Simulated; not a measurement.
Values are calculated unless marked as measured or tabulated.
Problem. These are the eigenvalues of the occupied orbitals of an atom or ion with whole-number occupations (Ry). Code: a radial shooting solver on a logarithmic mesh with Libxc functionals. Model: Dirac Kohn-Sham, relativistic LDA (MacDonald-Vosko exchange, VWN5 correlation), spin-unpolarised, spherical densities, finite nucleus; Fermi nuclear charge, rms radius of each element as measured or else 0.836 A^(1/3) + 0.57 fm.

| orbital | eigenvalue |
|---|---|
| 1s1/2 | -12056.61 |
| 2s1/2 | -2407.948 |
| 2p1/2 | -2339.592 |
| 2p3/2 | -1764.676 |
| 3s1/2 | -654.3740 |
| 3p1/2 | -621.9283 |
| 3p3/2 | -484.4303 |
| 3d3/2 | -433.9353 |
| 3d5/2 | -408.6643 |
| 4s1/2 | -199.1350 |
| 4p1/2 | -183.6386 |
| 4p3/2 | -145.2067 |
| 4d3/2 | -120.9891 |
| 4d5/2 | -114.3807 |
| 4f5/2 | -82.35652 |
| 4f7/2 | -80.44548 |
| 5s1/2 | -67.26963 |
| 5p1/2 | -60.53437 |
| 5p3/2 | -49.69284 |
| 5d3/2 | -39.73334 |
| 5d5/2 | -38.07075 |
| 6s1/2 | -28.85271 |
| 6p1/2 | -26.20846 |
| 5f5/2 | -26.20456 |
| 5f7/2 | -25.83755 |

Which element is it, and in what charge state? The configuration may be excited.

Solution. Z = 106, seaborgium, charge +17: Sg17+ in [Hg] 5f(5/2: 6, 7/2: 2) 6p(1/2: 1, 3/2: 0). The list shows which subshells hold electrons but not how many an open one holds; the 1s level, -6028.3 hartree, gives Z - s = 109.8 by -(Z - s)^2/2, which with screening and relativity narrows Z to a few neighbours, and the depths of the outer levels then fix element, charge and occupations together.

The run behind this needed 0.24 s of wall time on one thread (processor not recorded).
